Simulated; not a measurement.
Question: Coulomb parameter of the 4f shell of the thulium ion Tm3+ in the model configuration [Xe] 4f11 6p1, as a second difference U = [E(n + 0.5) + E(n - 0.5) - 2 E(n)] / (0.5)^2 with all orbitals relaxed. "Bare": the charge of the atom changes with n. "Screened": the 6p shell takes up the change at fixed total charge, which measures U(4f,4f) + U(6p,6p) - 2 U(4f,6p). All-electron calculation, Dirac Kohn-Sham, PBEsol, spin-unpolarised, spherical densities, point nucleus; open shells are shared between the two j in proportion to 2j + 1. Program: a radial shooting solver on a logarithmic mesh with Libxc functionals. Estimate both.

Answer: U(bare) = 21.092 eV, U(screened by 6p) = 10.075 eV.

Cost: 5 timed runs behind this took 0.14 to 0.16 s of wall time each (median 0.15 s), on one thread (processor not recorded).
